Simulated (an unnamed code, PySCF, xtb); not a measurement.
Reaction R1 + 2 R2 → P1, each structure at its B3LYP-D3(BJ)/def2-TZVP stationary point, reached from a drawn start (curvature not checked).
R1, AuH3OS (SMILES [OH2]->[Au][SH]) (charge 0, multiplicity 1, Z-matrix in Å and degrees):
```
Au
O 1 2.2284
H 2 0.9654 1 111.73
H 2 0.9654 3 107.19 1 122.66
S 1 2.2572 4 161.73 2 -174.89
H 5 1.3464 1 96.55 4 -64.69
```
P1, AuH7O3S (SMILES O.O.[OH2]->[Au][SH]) (charge 0, multiplicity 1):
```xyz
12

Au    -1.35515     0.11047    -0.14140
S     -3.35410     0.24129     0.90686
H     -4.11931     0.19073    -0.19974
O      0.61074    -0.02147    -1.05100
H      1.11046     0.75516    -0.71852
H      1.00825    -0.83846    -0.68062
O      1.39013     2.37069     0.03428
H      1.77861     2.40984     0.91545
H      0.48780     2.70223     0.13373
O      1.08579    -2.36376     0.27252
H      0.22513    -2.34580     0.71306
H      1.13124    -3.21090    -0.18463
```
R2: H2O (SMILES O), charge 0, multiplicity 1.

```tsv
level	reaction energy (kJ/mol)
GFN1-xTB	-54.0
GFN2-xTB	-72.8
HF/def2-SVPD	-55.6
HF/def2-TZVPPD	-50.7
HF/def2-QZVPPD	-50.2
SVWN5/def2-TZVPPD	-131.8
PBE/def2-TZVPPD	-85.8
PBE-D3(BJ)/def2-TZVPPD	-94.9
PBE-D4/def2-TZVPPD	-94.5
BLYP/def2-TZVPPD	-69.2
BLYP-D3(BJ)/def2-TZVPPD	-87.7
BLYP-D4/def2-TZVPPD	-86.7
revPBE/def2-TZVPPD	-63.2
revPBE-D3(BJ)/def2-TZVPPD	-83.8
revPBE-D4/def2-TZVPPD	-84.8
r2SCAN-D3(BJ)/def2-TZVPPD	-95.3
r2SCAN-D4/def2-TZVPPD	-94.7
B97M-V/def2-TZVPPD	-86.1
B3LYP-D4/def2-TZVPPD	-87.3
PBE0-D3(BJ)/def2-TZVPPD	-91.5
BHLYP/def2-TZVPPD	-75.9
BHLYP-D3(BJ)/def2-TZVPPD	-87.7
BHLYP-D4/def2-TZVPPD	-86.4
CAM-B3LYP/def2-TZVPPD	-84.1
CAM-B3LYP-D3(BJ)/def2-TZVPPD	-92.4
CAM-B3LYP-D4/def2-TZVPPD	-92.1
wB97M-V/def2-TZVPPD	-86.3
B2PLYP/def2-TZVPPD	-80.2
B2PLYP-D3(BJ)/def2-TZVPPD	-87.6
B2PLYP-D4/def2-TZVPPD	-86.5
MP2/def2-SVPD	-97.4
MP2/def2-TZVPPD	-89.1
MP2/def2-QZVPPD	-89.3
MP2/CBS(def2-TZVPPD, def2-QZVPPD)	-89.7
SCS-MP2/def2-SVPD	-89.2
SCS-MP2/def2-TZVPPD	-80.2
SCS-MP2/def2-QZVPPD	-80.2
CCSD/def2-SVPD	-89.0
CCSD(T)/def2-SVPD	-95.0
MP2/CBS(def2-TZVPPD, def2-QZVPPD) + ΔCCSD(T)/def2-SVPD	-87.4
```

P less R. No zero-point or thermal terms; no spin–orbit coupling. One arrangement of each flexible species, with no search for the lowest. No counterpoise correction.

Correlated levels freeze the cores. CBS(a, b) extrapolates the correlation energy as X⁻³ and adds the Hartree–Fock energy of set b.

Codes used: unnamed code (Gaussian basis) for Hartree–Fock, density functionals and correlated methods; PySCF for the D3/D4 terms; xtb for the GFN methods. All values are computed, each at the level named. Elements past Kr take the def2 small-core potentials, without spin–orbit coupling.

The unnamed code is a quantum-chemistry and plane-wave program.
